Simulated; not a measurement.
Cf2+, configuration [Rn] 5f10. Calculated with a radial shooting solver on a logarithmic mesh with Libxc functionals: Dirac Kohn-Sham, PBE, spin-unpolarised, spherical densities, point nucleus; open shells fill j = l - 1/2 first.

Normalised radial functions P(r) = r R(r) (large component), r in bohr:

```
   r/bohr * 5f7/2 (the largest magnitude, 0.964, reaches the edge; | marks zero)
 0.001658                             *
 0.002229                             *
 0.002997                             *
  0.00403                             *
 0.005418                             *
 0.007284                             *
 0.009793                             *
  0.01306                             *
  0.01756                             *
  0.02361                             *
  0.03174                             *
  0.04268                             |*
  0.05738                             | *
  0.07714                             |  *
   0.1029                             |     *
   0.1383                             |         *
    0.186                             |             *
   0.2501                             |            *
   0.3362                             |     *
    0.452                      *      |
   0.6077         *                   |
   0.8105  *                          |
     1.09   *                         |
    1.465          *                  |
     1.97                 *           |
    2.648                       *     |
    3.561                          *  |
    4.787                            *|
```

5f7/2: eigenvalue -17.243 eV, 1 radial node at r = 0.388 bohr, <r> = 1.21 bohr, 90 % of the charge inside 1.98 bohr.

Time and hardware: the calculation behind this took 0.23 s of wall time on one thread of Arm Neoverse V1. The host was shared with other jobs, which can slow a run.
